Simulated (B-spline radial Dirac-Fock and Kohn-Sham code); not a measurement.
# Ac⁴⁹⁺: scattering cross sections and density moments

System: Ac⁴⁹⁺ in the configuration [Kr] 4d4.

Input file task.json (cfg lists n, l and occupation; rrms is the nuclear radius in fm):

```json
{"items": [{
  "Z": 89,
  "q": 49,
  "cfg": [[1, 0, 2], [2, 0, 2], [2, 1, 6], [3, 0, 2], [3, 1, 6], [3, 2, 10], [4, 0, 2], [4, 1, 6], [4, 2, 4]],
  "A": 227,
  "rrms": 5.6697,
  "do": ["scatter"],
  "s": [0.0, 0.05, 0.1, 0.15, 0.2, 0.25, 0.3, 0.35, 0.4, 0.45, 0.5, 0.6, 0.7, 0.8, 0.9, 1.0, 1.1, 1.2, 1.4, 1.6, 1.8, 2.0, 2.5, 3.0, 3.5, 4.0, 5.0, 6.0],
  "pz": [0, 0.1, 0.2, 0.3, 0.4, 0.5, 0.6, 0.8, 1.0, 1.2, 1.4, 1.6, 1.8, 2.0, 2.5, 3.0, 4.0, 5.0, 7.0, 10.0, 15.0, 20.0, 30.0, 40.0, 60.0, 100.0],
  "hv_scatter": [1000, 2000, 5000, 8047.8, 20000, 100000, 200000, 1000000]
}]}
```

Launch: `python xray_run.py task.json out`

Calculated with a radial finite-basis atomic code, using Dirac-Fock orbitals of the configuration average with a finite nucleus.

- Sum of ⟨r⟩: 6.983 bohr
- Sum of ⟨r²⟩: 1.895 bohr²
- Sum of ⟨1/r⟩: 650.80 per bohr
- Langevin diamagnetic susceptibility: -1.50 × 10⁻⁶ cm³/mol
- Lamb shielding (α²/3)Σ⟨1/r⟩: 11550 ppm

Coherent scattering is the Thomson cross section weighted by f₀², without anomalous dispersion; incoherent scattering is Klein-Nishina weighted by S. The Lamb formula is the non-relativistic shielding expression. Electron correlation is left out. A dash stands where the photon energy is too low for the impulse approximation behind that column.

| hν (keV) | coherent (b) | incoherent (b) | incoherent per electron (b) |
| --- | --- | --- | --- |
| 1 | 1062 | – | – |
| 2 | 1055 | – | – |
| 5 | 1007 | – | – |
| 8.0478 | 927.3 | – | – |
| 20 | 564.5 | 5.402 | 0.135 |
| 100 | 71.29 | 13.71 | 0.343 |
| 200 | 22.15 | 13.72 | 0.343 |
| 1000 | 1.122 | 8.251 | 0.206 |

Incoherent scattering overtakes coherent scattering between 200 and 1000 keV.
